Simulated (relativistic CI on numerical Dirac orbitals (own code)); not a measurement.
## Electric-dipole transitions in Fr71+

These numbers are calculated, not measured: Dirac-Coulomb-Breit CI, KLI orbitals optimised for each configuration, QED by a radiative potential, unscaled Slater integrals (own radial code, finite nucleus).

Configurations in the expansion (outside the closed core [Ne]): 3s2 3p4, 3s2 3p3 3d, 3s 3p5, 3p6, 3s 3p4 3d, 3s 3p3 3d2, 3p5 3d, 3s2 3p2 3d 4p, 3s2 3p3 4s, 3s 3p3 3d 4s, 3p5 4s, 3s2 3p3 4p, 3p5 4p, 3s2 3p3 4d, 3s2 3p3 4f, 3s 3p4 4s, 3p4 3d 4p, 3s 3p4 4p, 3s 3p4 4d, 3s 3p4 4f, 3s2 3p3 5s, 3s2 3p3 5p, 3s2 3p2 4s 4p, 3s2 3p3 5d, 3s2 3p3 5f, 3s2 3p3 5g, 3s 3p3 4s2, 3s 3p4 5s, 3s2 3p2 3d2, 3s2 3p 3d3, 3s 3p2 3d3, 3s2 3p 3d2 4s, 3s2 3p 3d2 4p, 3s2 3p 3d2 4d, 3p4 3d2, 3p3 3d3, 3p3 3d2 4s, 3p3 3d2 4p, 3p3 3d2 4d, 3s2 3p2 3d 4s, 3s 3p2 3d2 4s, 3s2 3p 3d 4s2, 3s2 3p 3d 4s 4p, 3s2 3p 3d 4s 4d, 3p4 3d 4s, 3p3 3d 4s2, 3p3 3d 4s 4p, 3p3 3d 4s 4d, 3s2 3p2 4s2, 3s 3p2 3d 4s2, 3s2 3p 4s2 4p, 3s2 3p 4s2 4d, 3s2 3p2 4p2, 3s2 3p 3d 4p2, 3s 3p2 3d 4p2, 3s2 3p 4s 4p2, 3s2 3p 4p3, 3s2 3p 4p2 4d, 3s 3p3 4s 4p, 3s 3p2 3d 4s 4p, 3s 3p2 4s2 4p, 3s 3p2 4s 4p2, 3s 3p2 4s 4p 4d. Double excitations out of closed p, d and f shells are left out; levels of such configurations are missing from the list, as are those of other unlisted configurations, and high levels can miss mixing partners. These lack a partner that the ground configuration has and come out too high: 3s2 3p3 4f, 3s 3p4 4p, 3s 3p4 4d, 3s 3p4 4f, 3s2 3p3 5s.

```tsv
λ vac (nm)	Lower	Upper	A (s⁻¹)	E lower (eV)	E upper (eV)
1.0891	3s2 3p3 3d 3D°_2 [3]	3s2 3p2 3d2 3D_1 [63]	1.74e+13	289.60	1427.98
1.0919	3s2 3p2 3d2 1G_4 [17]	3s2 3p 3d3 1F°_3 [189]	2.05e+13	792.98	1928.42
1.0967	3s2 3p3 3d 3F°_3 [5]	3s2 3p2 3d2 3D_2 [64]	1.97e+13	300.90	1431.41
1.0987	3s2 3p3 3d 3F°_4 [7]	3s2 3p2 3d2 3D_3 [105]	2.03e+13	464.00	1592.50
1.0987	3s2 3p3 3d 3D°_3 [9]	3s2 3p2 3d2 3P_2 [113]	2.09e+13	496.52	1624.97
1.0992	3s2 3p2 3d2 1G_4 [17]	3s2 3p 3d3 3F°_4 [185]	2.09e+13	792.98	1920.90
1.1020	3s2 3p3 3d 3F°_3 [5]	3s2 3p2 3d2 3F_3 [62]	2.51e+13	300.90	1425.96
1.1034	3s2 3p3 3d 3D°_2 [3]	3s2 3p2 3d2 3F_2 [61]	1.12e+13	289.60	1413.27
1.1049	3s2 3p2 3d2 3F_4 [19]	3s2 3p 3d3 3G°_5 [232]	1.59e+13	966.01	2088.14
1.1058	3s2 3p4 3P_2 [1]	3s2 3p3 3d 3S°_1 [32]	1.61e+13	0.00	1121.19
1.1064	3s2 3p2 3d2 3F_4 [19]	3s2 3p 3d3 3F°_4 [231]	1.88e+13	966.01	2086.58
1.1102	3s2 3p3 3d 3D°_3 [9]	3s2 3p2 3d2 3F_3 [109]	1.52e+13	496.52	1613.28
1.1109	3s2 3p3 3d 3D°_3 [9]	3s2 3p2 3d2 3F_4 [108]	1.34e+13	496.52	1612.60
1.1123	3s2 3p3 3d 3F°_4 [7]	3s2 3p2 3d2 3F_4 [98]	1.93e+13	464.00	1578.63
1.1136	3s2 3p3 3d 3D°_2 [8]	3s2 3p2 3d2 3F_3 [102]	1.16e+13	474.38	1587.78
1.1144	3s2 3p4 3P_2 [1]	3s2 3p3 3d 3D°_2 [31]	1.65e+13	0.00	1112.53
1.1150	3s2 3p4 1S_0 [2]	3s2 3p3 3d 3D°_1 [33]	1.53e+13	24.79	1136.76
1.1197	3s2 3p3 3d 3F°_4 [7]	3s2 3p2 3d2 3G_5 [94]	7.76e+12	464.00	1571.33
1.1258	3s2 3p4 3P_2 [1]	3s2 3p3 3d 3D°_3 [30]	1.07e+13	0.00	1101.33
2.4971	3s2 3p4 3P_2 [1]	3s2 3p3 3d 3D°_3 [9]	1.19e+12	0.00	496.52
```

Terms are leading LS components. Brackets give the number of a level in order of energy, since labels repeat. The list gives strong lines, with weight on those to low levels, without lines whose two gauges differ by over a factor of 2.5, among the lowest 400 of 10362 levels, so that lines to higher ones, which can be the strongest, are missing. Levels whose partners in the same complex of configurations lie outside the list can be far off, and so can their lines. Rates are taken at the computed energies, electric ones in the length gauge.

At this charge energies of transitions that change n are usually good to better than 1 %, and those within a shell (Δn = 0) to a few per cent.

LS names give the leading component of a level, which can be under half, so a name can repeat, a term be missing and a line seem to break the LS rules.

The calculation behind this needed 16 s on one thread of Arm Neoverse V1. The host was shared, so the time is rough.
